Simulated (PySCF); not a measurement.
Finite-field polarisability of Fe(2+) (iron, charge +2)

[Ar] 3d6, high-spin 5D determinant. All numbers are calculated (PySCF 2.14, no relativity, point nucleus, in aug-cc-pVTZ (8s7p5d3f2g, 93 functions)). Frozen: [Ar]. Energy changes in a uniform field (μhartree):

```
axis  F (au)        HF       MP2      CCSD   CCSD(T)
   x  0.0078   -99.668  -110.049  -109.706  -111.210
   x  0.0156  -398.813  -440.388  -439.018  -445.049
   z  0.0086  -100.482  -107.968  -107.537  -108.456
   z  0.0172  -402.085  -432.075  -430.354  -434.043
```

By symmetry the remaining axis equals x.

(1) Derive α along x at CCSD(T) from the two fields.

(2) And the mean polarisability at each level?

Answers

(1) With ΔE = −αF²/2 − γF⁴/24, α = −(16 ΔE(F) − ΔE(2F))/(6F²) = 3.655 bohr³.

(2) The components xx, yy, zz at CCSD(T) are 3.655, 3.655, 2.932, the third axis being equal by symmetry to one of the two computed. Means: HF 3.090, MP2 3.384, CCSD 3.373, CCSD(T) 3.414 bohr³.
